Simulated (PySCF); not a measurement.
r2SCAN on Fr⁻ (francium, charge -1), [Rn] 7s2, closed-shell 1S. Computed with PySCF 2.14 in aug-cc-pVTZ-X2C (10s9p7d4f, 100 functions), with scalar relativity by spin-free X2C-1e.

```
cycle= 1 E= -24262.6728647287  delta_E= -0.00282  |g|= 0.0158  |ddm|= 1.34
cycle= 2 E= -24262.6731939955  delta_E= -0.000329  |g|= 0.0134  |ddm|= 0.31
cycle= 3 E= -24262.6734841284  delta_E= -0.00029  |g|= 0.000721  |ddm|= 0.157
cycle= 4 E= -24262.6734852683  delta_E= -1.14e-06  |g|= 6.88e-05  |ddm|= 0.0137
cycle= 5 E= -24262.6734852974  delta_E= -2.91e-08  |g|= 9.17e-06  |ddm|= 0.00523
cycle= 6 E= -24262.673485299  delta_E= -1.63e-09  |g|= 4.74e-06  |ddm|= 0.00117
cycle= 7 E= -24262.6734852991  delta_E= -1.16e-10  |g|= 4.48e-07  |ddm|= 0.000316
converged SCF energy = -24262.6734852991  <S^2> = -5.6843419e-14  2S+1 = 1
```

Highest occupied orbital energy: 0.611 eV; ⟨L²⟩ = 0.00; populations by l: s 14.00, p 30.00, d 30.00, f 14.00.

**Question.** Can this result be used?

**Answer.** With care. Self-consistency was reached. Spin-orbit coupling, which splits the p, d and f shells strongly at this Z, is absent. At r2SCAN the highest occupied level has a positive energy, so only the finite basis holds that electron; in a semilocal or global hybrid functional this comes from self-interaction and does not mean that the real anion is unbound.
